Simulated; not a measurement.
Calculated with an electronic-structure code (gas phase, PBE0-D4/def2-TZVP geometries, no zero-point term in ΔE). CBS: MP2 limit from def2 TZ/QZ plus the TZ coupled-cluster correction, frozen cores. For Ge, Se outer-core shells are correlated without core-valence functions, which leaves a few kJ/mol of doubt a bond. Scalar relativity is left out up to krypton. Each species was taken in one conformer, which may not be the lowest.

`F[SiH](Cl)[O][GeH3]` + `C[SeH]` → `C[Se][SiH](F)Cl` + `[OH][GeH3]`  (ligand exchange at the Si–O bond)

```csv
species,CCSD/CBS(def2) energy (Eh)
`F[SiH](Cl)[O][GeH3]`,-3002.49322
`C[SeH]`,-2441.13890
`C[Se][SiH](F)Cl`,-3289.92151
`[OH][GeH3]`,-2153.68000
```

Question: Work out ΔE.

Answer: ΔE = (-3289.92151) + (-2153.68000) − (-3002.49322) − (-2441.13890) = 0.03061 Eh = +0.83 eV. CCSD(T)/CBS gives +0.79 eV.

Largest T1 diagnostic among the species: 0.011.

From r2SCAN to r2SCAN0 (25 % exact exchange), in def2-TZVPP and without D4, ΔE moves by +0.03 eV. At CCSD(T), def2-SVP lies +0.10 eV from the extrapolated value and def2-TZVPP +0.07 eV.

Wall-clock times of runs on species here (6 to 9 atoms): PBE0-D4/def2-TZVPP single point (4 runs), 0.4 to 7 s each; CCSD(T)/def2-TZVPP single point (4 runs), 2.5 s to 7.1 min each. They ran on 2 to 4 threads of Arm Neoverse V2 or Intel Xeon 6975P-C (where recorded). Some hosts were shared, and the program was a development build.
